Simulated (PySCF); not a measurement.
InMe2(mmp), C₇H₁₇InO₂.
Geometry (PBE0-D3(BJ)/def2-SVP, Å), atoms numbered from 1 in this order:
```
atom  x, y, z in Å
In1    1.294    0.384    1.028
C2     0.923   -0.008    3.118
H3    -0.089    0.335    3.376
H4     1.648    0.512    3.759
H5     0.998   -1.087    3.328
C6     3.073    0.250   -0.188
H7     3.134    1.125   -0.851
H8     3.011   -0.654   -0.813
H9     3.985    0.196    0.421
O10   -0.259    1.492    0.231
C11   -0.972    0.907   -0.806
C12   -0.162    0.900   -2.109
C13   -2.273    1.682   -1.000
C14   -1.334   -0.536   -0.417
O15   -0.147   -1.210   -0.019
C16   -0.348   -2.515    0.457
H17    0.160    1.927   -2.333
H18    0.738    0.274   -2.010
H19   -0.749    0.521   -2.962
H20   -2.032    2.715   -1.289
H21   -2.829    1.719   -0.052
H22   -2.914    1.240   -1.780
H23   -1.796   -1.088   -1.256
H24   -2.041   -0.521    0.434
H25    0.632   -2.931    0.730
H26   -0.799   -3.151   -0.323
H27   -1.004   -2.522    1.346
```

Level of theory: PBE0-D3(BJ)/def2-SVP geometry optimisation, gas phase, def2 core potentials past Kr (PySCF).

Take the most abundant isotopes and a rigid rotor. The values belong to one conformer.

(1) What are A, B and C (MHz)?

(2) Classify the top.

(3) Is it planar, by Δ = Ic − Ia − Ib?

(4) Give the other two planar moments, Paa and Pbb, and the rms extents of the mass along the axes.

(5) List the rotational levels J(Ka,Kc) to J = 4 (cm⁻¹).

(6) Which lines would a microwave search look for?

(7) Estimate the classical rotational partition function at 10 K, 298.15 K and 500 K.

Results:

(1) Ia = 425.91, Ib = 738.41, Ic = 824.22 u·Å²; 505379 MHz·u·Å²/I gives A = 1187, B = 684.4, C = 613.2 MHz.

(2) An asymmetric top: κ = (2 × 684.4 − 1187 − 613.2)/(1187 − 613.2) = -0.75.

(3) Not planar: Δ = Ic − Ia − Ib = -340.10 u·Å². For a rigid frame Δ = −2 Σ m c², so Σ m c² = 170.05 u·Å² lies off the ab plane: 43.96 from hydrogen and 126.09 from heavier atoms. The atom farthest from that plane is 2.60 Å away.

(4) Paa = Σ m a² = (Ib + Ic − Ia)/2 = 568.36 and Pbb = Σ m b² = (Ia + Ic − Ib)/2 = 255.86 u·Å². With the mass M = 248.03 u, the rms extents √(P/M) along a, b and c are 1.51, 1.02, 0.83 Å.

(5) Above 0(0,0):
J = 1: 1(0,1) 0.0433, 1(1,1) 0.0600, 1(1,0) 0.0624
J = 2: 2(0,2) 0.1296, 2(1,2) 0.1442, 2(1,1) 0.1514, 2(2,1) 0.2016, 2(2,0) 0.2018
J = 3: 3(0,3) 0.2585, 3(1,3) 0.2704, 3(1,2) 0.2846, 3(2,2) 0.3315, 3(2,1) 0.3326, 3(3,1) 0.4213, 3(3,0) 0.4213
J = 4: 4(0,4) 0.4294, 4(1,4) 0.4383, 4(1,3) 0.4620, 4(2,3) 0.5044, 4(2,2) 0.5078, 4(3,2) 0.5948, 4(3,1) 0.5949, 4(4,1) 0.7200, 4(4,0) 0.7200
The levels of one J sum to (2J + 1)J(J + 1)(A + B + C)/3.

(6) The dipole components are |μa| = 0.05 D, |μb| = 3.19 D, |μc| = 1.46 D. The squared components, which scale the intensities, stand as 0.00 : 1.00 : 0.21 (a : b : c). Some lines, for components of 0.1 D or more:

```json
{"type": "b", "branch": "Q", "J(Ka,Kc)": "3(1,2) ← 3(0,3)", "MHz": "782", "lower level (cm⁻¹)": "0.259"}
{"type": "b", "branch": "Q", "J(Ka,Kc)": "4(1,3) ← 4(0,4)", "MHz": "976", "lower level (cm⁻¹)": "0.429"}
{"type": "b", "branch": "Q", "J(Ka,Kc)": "2(2,0) ← 2(1,1)", "MHz": "1514", "lower level (cm⁻¹)": "0.151"}
{"type": "b", "branch": "R", "J(Ka,Kc)": "4(2,2) ← 3(3,1)", "MHz": "2593", "lower level (cm⁻¹)": "0.421"}
{"type": "b", "branch": "Q", "J(Ka,Kc)": "3(3,0) ← 3(2,1)", "MHz": "2659", "lower level (cm⁻¹)": "0.333"}
{"type": "b", "branch": "Q", "J(Ka,Kc)": "4(3,2) ← 4(2,3)", "MHz": "2712", "lower level (cm⁻¹)": "0.504"}
{"type": "b", "branch": "R", "J(Ka,Kc)": "2(1,2) ← 1(0,1)", "MHz": "3026", "lower level (cm⁻¹)": "0.043"}
{"type": "c", "branch": "Q", "J(Ka,Kc)": "4(4,1) ← 4(3,1)", "MHz": "3750", "lower level (cm⁻¹)": "0.595"}
{"type": "b", "branch": "R", "J(Ka,Kc)": "2(2,1) ← 1(1,0)", "MHz": "4173", "lower level (cm⁻¹)": "0.062"}
{"type": "c", "branch": "R", "J(Ka,Kc)": "3(1,2) ← 2(0,2)", "MHz": "4647", "lower level (cm⁻¹)": "0.130"}
{"type": "b", "branch": "R", "J(Ka,Kc)": "4(0,4) ← 3(1,3)", "MHz": "4769", "lower level (cm⁻¹)": "0.270"}
{"type": "b", "branch": "R", "J(Ka,Kc)": "4(1,4) ← 3(0,3)", "MHz": "5390", "lower level (cm⁻¹)": "0.259"}
{"type": "b", "branch": "R", "J(Ka,Kc)": "3(2,2) ← 2(1,1)", "MHz": "5399", "lower level (cm⁻¹)": "0.151"}
{"type": "c", "branch": "R", "J(Ka,Kc)": "3(2,2) ← 2(1,2)", "MHz": "5613", "lower level (cm⁻¹)": "0.144"}
{"type": "b", "branch": "R", "J(Ka,Kc)": "3(3,1) ← 2(2,0)", "MHz": "6579", "lower level (cm⁻¹)": "0.202"}
{"type": "c", "branch": "R", "J(Ka,Kc)": "3(3,1) ← 2(2,1)", "MHz": "6586", "lower level (cm⁻¹)": "0.202"}
{"type": "c", "branch": "R", "J(Ka,Kc)": "4(2,2) ← 3(1,2)", "MHz": "6691", "lower level (cm⁻¹)": "0.285"}
{"type": "b", "branch": "R", "J(Ka,Kc)": "4(2,2) ← 3(1,3)", "MHz": "7118", "lower level (cm⁻¹)": "0.270"}
{"type": "c", "branch": "R", "J(Ka,Kc)": "4(3,2) ← 3(2,2)", "MHz": "7896", "lower level (cm⁻¹)": "0.331"}
{"type": "c", "branch": "R", "J(Ka,Kc)": "4(4,1) ← 3(3,1)", "MHz": "8956", "lower level (cm⁻¹)": "0.421"}
```

(7) Point group C1, symmetry number σ = 1; q = (√π/σ)·√((kT/h)³/(ABC)), k/h = 20836.6 MHz/K: 7550 at 10 K, 1230000 at 298.15 K, 2670000 at 500 K.

Atoms past krypton carry def2 core potentials. No PBE0-D3(BJ)/def2-SVP frequencies stand behind this structure, so it isn't proved a minimum. No vibrational averaging or centrifugal distortion is included, and the geometry carries the error of its method. A rigid rotor knows nothing of internal rotation, which can split or shift real lines.

The PBE0-D3(BJ)/def2-SVP geometry optimisation behind this (27 atoms in its input) took 3.7 min of wall time on 2 threads of Intel Xeon Platinum 8488C, with a peak memory of 1.4 GiB. The host was shared with other jobs, which can slow a run.
